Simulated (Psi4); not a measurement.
The aim was a calculation of fluoromethane (CH3F), singlet, at a GFN2-xTB geometry with M06-2X/def2-SVP in Psi4 1.11.

Input for Psi4:
```
memory 2 GB

molecule mol {
0 1
C 
F  1 1.364163
H  1 1.090563 2 1.886099
H  1 1.090563 3 110.839584 2 -118.240998
H  1 1.090563 4 110.839583 3 123.518005
}

set basis def2-svp
set reference rks

energy('m06-2x')
print_variables()
```

What the program printed (banner, timings and long lists left out):

```
   => Loading Basis Set <=

    Name: DEF2-SVP
    Role: ORBITAL
    Keyword: BASIS

         ---------------------------------------------------------
                                   SCF
               by Justin Turney, Rob Parrish, Andy Simmonett
                          and Daniel G. A. Smith
                              RKS Reference
         ---------------------------------------------------------

  ==> Geometry <==

    Molecular point group: c1
    Full point group: C1

    Geometry (in Angstrom), charge = 0, multiplicity = 1:

       Center              X                  Y                   Z               Mass
    ------------   -----------------  -----------------  -----------------  -----------------
         C            0.000000000366    -0.028863992246    -0.770146660872    12.000000000000
         F            0.000000000366    -0.028863992246     0.594016339128    18.998403162730
         H            0.000000000366     0.007029372516     0.319825505440     1.007825032230
         H            0.897895920375     0.440380658115    -1.173780197520     1.007825032230
         H           -0.897895931989     0.440380647223    -1.173780182720     1.007825032230

  Running in c1 symmetry.

  Rotational constants: A =      8.56566  B =      0.98478  C =      0.91617 [cm^-1]
  Rotational constants: A = 256791.98822  B =  29522.98976  C =  27465.94255 [MHz]
  Nuclear repulsion =   52.463125538556348

  Charge       = 0
  Multiplicity = 1
  Electrons    = 18
  Nalpha       = 9
  Nbeta        = 9

  ==> Algorithm <==

  SCF Algorithm Type is DF.
  DIIS enabled.
  MOM disabled.
  Fractional occupation disabled.
  Guess Type is SAD.
  Energy threshold   = 1.00e-06
  Density threshold  = 1.00e-06
  Integral threshold = 1.00e-12

  ==> Primary Basis <==

  Basis Set: DEF2-SVP
    Blend: DEF2-SVP
    Number of shells: 21
    Number of basis functions: 43
    Number of Cartesian functions: 45
    Spherical Harmonics?: true
    Max angular momentum: 2

  ==> DFT Potential <==

   => LibXC <=

    Version 7.1.2
    S. Lehtola, C. Steigemann, M. J. T. Oliveira, and M. A. L. Marques,  SoftwareX 7, 1–5 (2018) (10.1016/j.softx.2017.11.002)

   => Composite Functional: M06-2X <=

    Hybrid M06-2X Meta-GGA XC Functional  (10.1007/s00214-007-0310-x)
    Y. Zhao and D. G. Truhlar,  Theor. Chem. Acc., 120, 215, 2008

    Deriv               =              1
    GGA                 =           TRUE
    Meta                =           TRUE

[...]
   @DF-RKS iter   4:  -134.50079429770565   -7.11942e-04   2.13489e-04 ADIIS/DIIS
   @DF-RKS iter   5:  -134.50086810485672   -7.38072e-05   8.16899e-05 DIIS
   @DF-RKS iter   6:  -134.50089503284778   -2.69280e-05   4.30625e-05 DIIS
   @DF-RKS iter   7:  -134.50090752914679   -1.24963e-05   1.17499e-05 DIIS
   @DF-RKS iter   8:  -134.50090835658034   -8.27434e-07   1.15341e-06 DIIS
   @DF-RKS iter   9:  -134.50090836063853   -4.05819e-09   3.35325e-07 DIIS
  Energy and wave function converged.

  ==> Post-Iterations <==

   Electrons on quadrature grid:
      Ntotal   =   18.0000004194 ; deviation = 4.194e-07

    Orbital Energies [Eh]
    ---------------------

    Doubly Occupied:

[...]
    Virtual:

[...]
      43A     11.416192

    Final Occupation by Irrep:
              A
    DOCC [     9 ]
    NA   [     9 ]
    NB   [     9 ]

  @DF-RKS Final Energy:  -134.50090836063853

   => Energetics <=

    Nuclear Repulsion Energy =             52.4631255385563477
    One-Electron Energy =                -283.0207172768572264
    Two-Electron Energy =                 104.5372928255500824
    DFT Exchange-Correlation Energy =      -8.4806094478877245
    Empirical Dispersion Energy =           0.0000000000000000
    VV10 Nonlocal Energy =                  0.0000000000000000
    Total Energy =                       -134.5009083606385332

Computation Completed

Properties will be evaluated at   0.000000,   0.000000,   0.000000 [a0]

Properties computed using the SCF density matrix

 Multipole Moments:

 ------------------------------------------------------------------------------------
     Multipole            Electronic (a.u.)      Nuclear  (a.u.)        Total (a.u.)
 ------------------------------------------------------------------------------------

 L = 1.  Multiply by 2.5417464519 to convert [e a0] to [Debye]
 Dipole X            :          0.0000000           -0.0000000           -0.0000000
 Dipole Y            :         -0.0980490            0.8595056            0.7614566
 Dipole Z            :          2.7105265           -2.4613074            0.2492191
 Magnitude           :                                                    0.8012031

 ------------------------------------------------------------------------------------

  Variable Map:
  ----------------------------------------------------------------------------
[...]
  Array Variable Map:
  ----------------------------------------------------------------------------
[...]
[...]
```

Question: Diagnose this run.

Answer: The angle in row 3 of the Z-matrix is in radians. The run ends without an error, but with the wrong result: -134.50091 Eh against -139.56750 Eh for the correct input (5.07 Eh). Signs: nuclear repulsion 52.46 Eh in place of 37.73 Eh. Mend: give it in degrees.
```diff
 F  1 1.364163
-H  1 1.090563 2 1.886099
+H  1 1.090563 2 108.065533
 H  1 1.090563 3 110.839584 2 -118.240998
```
